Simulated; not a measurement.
The numbers below are computed, except where a source is named.
Ir III, 75 electrons, occupied as [Xe] 4f14 5d7.

Code: a radial shooting solver on a logarithmic mesh with Libxc functionals. Model: scalar-relativistic Kohn-Sham, XLYP, spin-polarised, spherical densities, finite nucleus; open shells are filled with parallel spins first (spin-orbit coupling, left out, can overturn this in heavy ions); Fermi nuclear charge, rms radius 5.4032 fm.

Energy parts (eV):
| part | energy |
|---|---|
| total | -485046.60 |
| kinetic | 539039.60 |
| electron-nucleus | -1202020.95 |
| Hartree | 187392.36 |
| exchange-correlation | -9457.62 |

Orbitals (lengths in bohr, moments of r in powers of bohr; <r^-3> diverges for s and p1/2; r(max) is where P^2 peaks):
\begin{tabular}{lrrrrrr}
orbital & occ. & eigenvalue (eV) & <r^2> & r(max) & <r> & <r^-3> \\ \hline
1s up & 1 & -76130.41 & 0.0004196 & 0.01082 & 0.01744 & - \\
1s down & 1 & -76130.41 & 0.0004196 & 0.01082 & 0.01744 & - \\
2s up & 1 & -13333.34 & 0.006418 & 0.06230 & 0.07362 & - \\
2s down & 1 & -13333.15 & 0.006418 & 0.06230 & 0.07362 & - \\
2p up & 3 & -11589.28 & 0.005362 & 0.05137 & 0.06623 & 23050 \\
2p down & 3 & -11589.13 & 0.005362 & 0.05137 & 0.06623 & 23050 \\
3s up & 1 & -3131.862 & 0.04149 & 0.1757 & 0.1905 & - \\
3s down & 1 & -3131.796 & 0.04148 & 0.1757 & 0.1905 & - \\
3p up & 3 & -2621.662 & 0.04243 & 0.1745 & 0.1913 & 5220 \\
3p down & 3 & -2621.587 & 0.04243 & 0.1745 & 0.1913 & 5220 \\
3d up & 5 & -2059.065 & 0.03516 & 0.1421 & 0.1733 & 657.7 \\
3d down & 5 & -2058.932 & 0.03516 & 0.1421 & 0.1733 & 657.7 \\
4s up & 1 & -681.7353 & 0.2023 & 0.3972 & 0.4234 & - \\
4s down & 1 & -681.5490 & 0.2023 & 0.3972 & 0.4234 & - \\
4p up & 3 & -514.3332 & 0.2308 & 0.4174 & 0.4505 & 1239 \\
4p down & 3 & -514.1600 & 0.2307 & 0.4174 & 0.4505 & 1238 \\
4d up & 5 & -308.5102 & 0.2649 & 0.4261 & 0.4785 & 135.3 \\
4d down & 5 & -308.3101 & 0.2647 & 0.4262 & 0.4784 & 135.3 \\
4f up & 7 & -79.8038 & 0.3525 & 0.3949 & 0.5361 & 24.96 \\
4f down & 7 & -79.4880 & 0.3497 & 0.3948 & 0.5344 & 25.04 \\
5s up & 1 & -116.1467 & 1.077 & 0.8915 & 0.9794 & - \\
5s down & 1 & -114.7696 & 1.069 & 0.8890 & 0.9758 & - \\
5p up & 3 & -73.0568 & 1.456 & 1.005 & 1.134 & 197.1 \\
5p down & 3 & -71.3388 & 1.447 & 1.001 & 1.131 & 200.0 \\
5d up & 5 & -25.1333 & 3.076 & 1.295 & 1.621 & 11.52 \\
5d down & 2 & -23.2740 & 3.194 & 1.293 & 1.646 & 11.38 \\
6s up & 0 & -22.0891 & 7.284 & 2.249 & 2.548 & - \\
6s down & 0 & -21.0529 & 7.650 & 2.289 & 2.611 & - \\
6p up & 0 & -14.5798 & 11.63 & 2.833 & 3.220 & 20.60 \\
6p down & 0 & -14.0149 & 12.23 & 2.913 & 3.305 & 18.54 \\
\end{tabular}

The highest occupied level is 5d down at -23.274 eV. For comparison, the ionisation energy in NIST's Atomic Spectra Database is 28 eV (theoretical). In exact Kohn-Sham theory the highest level is minus the ionisation energy, but local and semilocal functionals leave it too shallow, through self-interaction and a potential that decays too fast; potentials with the right tail come closer. The electron density at the nucleus is 1.949e+06 e/bohr^3 (large components only). Summed over all electrons, <r^2> = 42.71 bohr^2, which gives a Langevin (diamagnetic) susceptibility term of -33.8 x 10^-6 cm^3/mol. The spin density at the nucleus is -14.70 e/bohr^3 (1s -0.14, 2s -1.57, 3s 0.10, 4s 1.78, 5s -14.88). The density falls to 0.001 e/bohr^3 at r = 3.63 bohr.

The run behind this took 0.41 s of wall time on one thread (processor not recorded).
